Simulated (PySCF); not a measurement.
Someone meant to run HF/6-31G, IEF-PCM(water) in PySCF on CH8AlO2P, singlet, geometry from GFN2-xTB (such geometries of metal compounds can be far from the true shape).

Input for PySCF:
```python
from pyscf import gto, scf, solvent

mol = gto.Mole()
mol.atom = '''
    Al    0.03663338    0.30821059    0.67224914
    C     2.01338242    0.51628974    0.83249100
    H     2.51305068   -0.44081725    0.98698615
    H     2.30113071    1.14704617    1.67478129
    H     2.45839339    0.96939095   -0.05505056
    O    -0.75877123   -0.78295753    1.62815956
    H    -1.11643530   -1.37328375    2.27145747
    O    -0.82008530    1.51599107   -0.10057903
    H    -1.25470917    2.33731497   -0.27220438
    P    -0.22420430   -0.84928486   -1.58548184
    H     0.02861168   -2.01455210   -2.30037905
    H     0.08869455   -0.00456827   -2.63326891
    H    -1.58134803   -0.85000202   -1.84492369
'''
mol.basis = '6-31g'
mol.verbose = 4
mol.build()

mf = scf.RHF(mol)
mf = mf.PCM()
mf.with_solvent.method = 'IEF-PCM'
mf.with_solvent.eps = 1.78
mf.kernel()
```

What the program printed (banner, timings and long lists left out):

```
PySCF version 2.14.0

[INPUT] verbose = 4
[INPUT] num. atoms = 13
[INPUT] num. electrons = 58
[INPUT] charge = 0
[INPUT] spin (= nelec alpha-beta = 2S) = 0
[INPUT] symmetry False subgroup None
[INPUT] Mole.unit = angstrom
[INPUT] Symbol           X                Y                Z      unit          X                Y                Z       unit  Magmom
[...]
nuclear repulsion = 298.999198015734
number of shells = 45
number of NR pGTOs = 190
number of NR cGTOs = 69
basis = 6-31g
ecp = {}

******** <class 'pyscf.solvent._attach_solvent.PCMRHF'> ********
method = PCMRHF
initial guess = minao
damping factor = 0
level_shift factor = 0
DIIS = <class 'pyscf.scf.diis.CDIIS'>
diis_start_cycle = 1
diis_space = 8
diis_damp = 0
SCF conv_tol = 1e-09
SCF conv_tol_grad = None
SCF max_cycles = 50
direct_scf = True
direct_scf_tol = 1e-13
******** <class 'pyscf.solvent.pcm.PCM'> (In testing) ********

WARN: PCM is an experimental feature. It is still in testing.
Features and APIs may be changed in the future.

lebedev_order = 29 (302 grids per sphere)
eps = 1.78
frozen = False
Set gradient conv threshold to 3.16228e-05
Initial guess from minao.
PCM E_diel = -0.000318961679197441
Solvent Energy = -0.000318961679197441
init E= -775.014809418637
[...]
PCM E_diel = -0.00816680154812709
Solvent Energy = -0.00816680154812709
cycle= 1 E= -774.715964651275  delta_E= 0.299  |g|= 0.761  |ddm|= 2.94
[...]
PCM E_diel = -0.00475346812413098
Solvent Energy = -0.00475346812413098
cycle= 2 E= -774.808325008378  delta_E= -0.0924  |g|= 0.46  |ddm|= 0.942
[...]
PCM E_diel = -0.00513031394247747
Solvent Energy = -0.00513031394247747
cycle= 3 E= -774.848149352586  delta_E= -0.0398  |g|= 0.0445  |ddm|= 0.341
[...]
PCM E_diel = -0.00497540342163204
Solvent Energy = -0.00497540342163204
cycle= 4 E= -774.849046305507  delta_E= -0.000897  |g|= 0.00714  |ddm|= 0.103
[...]
PCM E_diel = -0.00495687482591592
Solvent Energy = -0.00495687482591592
cycle= 5 E= -774.84907621727  delta_E= -2.99e-05  |g|= 0.00221  |ddm|= 0.021
[...]
PCM E_diel = -0.00495270023365695
Solvent Energy = -0.00495270023365695
cycle= 6 E= -774.849078968298  delta_E= -2.75e-06  |g|= 0.000608  |ddm|= 0.00555
[...]
PCM E_diel = -0.00495129916007011
Solvent Energy = -0.00495129916007011
cycle= 7 E= -774.849079195595  delta_E= -2.27e-07  |g|= 0.000152  |ddm|= 0.00151
[...]
PCM E_diel = -0.00495135546752441
Solvent Energy = -0.00495135546752441
cycle= 8 E= -774.849079209616  delta_E= -1.4e-08  |g|= 5.18e-05  |ddm|= 0.000359
[...]
PCM E_diel = -0.00495139821822935
Solvent Energy = -0.00495139821822935
cycle= 9 E= -774.849079210689  delta_E= -1.07e-09  |g|= 1.76e-05  |ddm|= 8.32e-05
[...]
PCM E_diel = -0.00495141920270954
Solvent Energy = -0.00495141920270954
cycle= 10 E= -774.849079210837  delta_E= -1.48e-10  |g|= 3.99e-06  |ddm|= 3.48e-05
[...]
PCM E_diel = -0.00495143129366599
Solvent Energy = -0.00495143129366599
Extra cycle  E= -774.849079210846  delta_E= -8.87e-12  |g|= 1.84e-06  |ddm|= 7.92e-06
converged SCF energy = -774.849079210846
```

Problem. What went wrong, and how is it mended?

Solution. The optical dielectric constant of water was typed for the static one. The run ends without an error, but with the wrong result: -774.84908 Eh against -774.85871 Eh for the correct input (6.04 kcal/mol). Mend: 78.3553.
```diff
 mf.with_solvent.method = 'IEF-PCM'
-mf.with_solvent.eps = 1.78
+mf.with_solvent.eps = 78.3553
 mf.kernel()
```
